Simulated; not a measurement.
Results of a calculation; reference values are marked as such.
Species: Sc I. Configuration: [Ar] 3d1 4s1 4d1 (not the ground configuration).

Level of theory: non-relativistic Kohn-Sham, RPBE, spin-polarised, spherical densities, point nucleus; open shells are filled with parallel spins first (a radial shooting solver on a logarithmic mesh with Libxc functionals).

Energy parts (eV):
| part | energy |
|---|---|
| total | -20691.228 |
| kinetic | 20671.966 |
| electron-nucleus | -48904.430 |
| Hartree | 8595.937 |
| exchange-correlation | -1054.700 |

Orbitals (lengths in bohr, moments of r in powers of bohr; <r^-3> diverges for s and p1/2; r(90%) holds 90 % of the orbital's charge):
| orbital | occ. | eigenvalue (eV) | <r^-3> | <r^2> | <r> | r(90%) |
|---|---|---|---|---|---|---|
| 1s up | 1 | -4375.379 | - | 0.007268 | 0.07358 | 0.131 |
| 1s down | 1 | -4375.356 | - | 0.007268 | 0.07358 | 0.131 |
| 2s up | 1 | -473.5370 | - | 0.1415 | 0.3459 | 0.538 |
| 2s down | 1 | -473.2788 | - | 0.1414 | 0.3457 | 0.537 |
| 2p up | 3 | -391.4759 | 218.3 | 0.1175 | 0.3086 | 0.508 |
| 2p down | 3 | -391.2729 | 218.5 | 0.1174 | 0.3084 | 0.507 |
| 3s up | 1 | -58.6741 | - | 1.350 | 1.082 | 1.62 |
| 3s down | 1 | -57.7125 | - | 1.346 | 1.080 | 1.62 |
| 3p up | 3 | -37.8072 | 23.95 | 1.614 | 1.170 | 1.80 |
| 3p down | 3 | -36.8150 | 24.02 | 1.606 | 1.168 | 1.80 |
| 3d up | 1 | -7.3409 | 1.479 | 3.826 | 1.706 | 2.99 |
| 4s up | 1 | -7.0915 | - | 13.12 | 3.396 | 5.00 |
| 3d down | 0 | -6.2202 | 1.525 | 3.560 | 1.659 | 2.88 |
| 4p up | 0 | -3.7770 | 1.731 | 21.28 | 4.282 | 6.50 |
| 5s up | 0 | -1.4880 | - | 99.48 | 9.487 | 13.3 |
| 4d up | 1 | -0.7971 | 0.04309 | 111.7 | 9.896 | 14.7 |

The highest occupied level is 4d up at -0.797 eV. The configuration is held as typed, so some empty levels lie below it. The spin density at the nucleus is 2.821 e/bohr^3 (1s 0.033, 2s -0.194, 3s -0.035, 4s 3.017), a Fermi contact field of 148 T. The density falls to 0.001 e/bohr^3 at r = 4.39 bohr. Summed over all electrons, <r^2> = 142.0 bohr^2, which gives a Langevin (diamagnetic) susceptibility term of -112 x 10^-6 cm^3/mol. Virial ratio -V/T = 2.00093. The electron density at the nucleus is 6193 e/bohr^3.

Time and hardware: the calculation behind this took 0.31 s (wall time) on one thread (processor not recorded).
